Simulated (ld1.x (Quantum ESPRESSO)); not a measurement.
# Varying the TM potential for uranium

Base potential:

```
Element                 : uranium (U)
Generator               : ld1.x (Quantum ESPRESSO) 7.5
Type                    : norm-conserving Troullier–Martins (Kleinman–Bylander form)
Functional              : PBEsol
Relativity              : scalar-relativistic
Frozen core             : [Xe] 4f14 5d10 6s2
Valence charge          : 12
Reference configuration : 5f3 6p6 6d1 7s2 7p0
Partial waves           : 6p (bound): rc 1.75 bohr; 6d (bound): rc 2.35 bohr; 5f (bound): rc 1.95 bohr; 7s (bound): rc 3.35 bohr
Local potential         : the s channel
Core correction         : Bessel-smoothed model core, default radius (core density twice the valence density)
```

Cutoffs, loose and tight: the cutoffs (Ry, on a coarse ladder) from which the occupation-weighted sum of valence levels, in a spherical-Bessel basis at the reference potential, stays within 10 and 1 mRy of its value at 400 Ry. They do not see the model core or the augmentation charge, which bear on the density cutoff. Test errors are all-electron minus pseudo excitation energies from the reference, over the configurations 5f3 6p6 6d1 7s1 7p0; 5f3 6p6 6d1 7s0 7p0; 5f3 6p6 6d0 7s0 7p0; 5f4 6p6 6d0 7s1 7p0; 5f3 6p6 6d1 7s0 7p1; 5f2 6p6 6d2 7s2 7p0; 5f3 6p6 6d1 7s1 7p1. A dash means not determined; rows that change the core or the reference have their own tests. The largest error is taken over the tests solved by every variant that gives reliable tests at all: 5f3 6p6 6d0 7s0 7p0; 5f3 6p6 6d1 7s0 7p0; 5f3 6p6 6d1 7s0 7p1; 5f3 6p6 6d1 7s1 7p0; 5f3 6p6 6d1 7s1 7p1.

A true bound ghost makes a file unfit for plane-wave use even where its test errors are small: the radial tests pick states by their node count and pass the ghost by. Where a test does run into it, the solver fails or the error is huge.

The default core radius of the base comes out at 1.21 bohr.

```tsv
change	outcome	cutoff, loose	cutoff, tight	bound ghosts	largest test error (meV)
base	generated	80 Ry	90 Ry	none	-499
functional PBE	generated	80 Ry	90 Ry	none	-497
wave 6p (bound): rc 1.75 bohr becomes 6p (bound): rc 1.84 bohr	generated	80 Ry	90 Ry	none	-499
all radii but the core radius scaled by about 1.13 (s 3.78, p 1.96, d 2.64, f 2.20 bohr)	generated	70 Ry	80 Ry	none	-495
wave 5f (bound): rc 1.95 bohr becomes 5f (bound): rc 2.04 bohr	generated	80 Ry	90 Ry	none	-499
wave 7s (bound): rc 3.35 bohr becomes 7s (bound): rc 4.22 bohr	generated	80 Ry	90 Ry	none	-489
core correction Bessel-smoothed model core inside 0.98 bohr	generated	80 Ry	90 Ry	none	-499
type RRKJ	failed: compute_phi: phi has nodes before r_c	–	–	–	–
local potential the d channel	generated	80 Ry	90 Ry	s	-33
wave 6d (bound): rc 2.35 bohr becomes 6d (bound): rc 3.60 bohr	generated	80 Ry	90 Ry	none	-499
```

(1) What comes out with this change to the base: core [Xe] 4f14 5d10, valence charge 14; reference 5f3 6s2 6p6 6d1 7s2 7p0; waves now 6s (bound): rc 0.65 bohr; 6p (bound): rc 1.70 bohr; 5f (bound): rc 1.35 bohr; 6d (bound): rc 2.80 bohr; local potential the d channel; core correction a·sin(br)/r model core inside 0.65 bohr?

(2) What comes out with this change to the base: reference 5f3 6p6 6d1 7s0 7p0?

## Answers

(1) outcome: failed: run_pseudo: Errors in PS-KS equation. Cause: the pseudo-atom solver did not find the valence states with the expected number of nodes, which is the usual sign of a ghost state.

(2) outcome: generated; cutoff, loose: 80 Ry; cutoff, tight: 90 Ry; bound ghosts: none; largest test error (meV): -276.

Time and hardware: 12 timed runs behind this (2 unconverged or failed) lasted 0.16 to 2.9 s of wall time each (median 2 s), on one thread (processor not recorded).
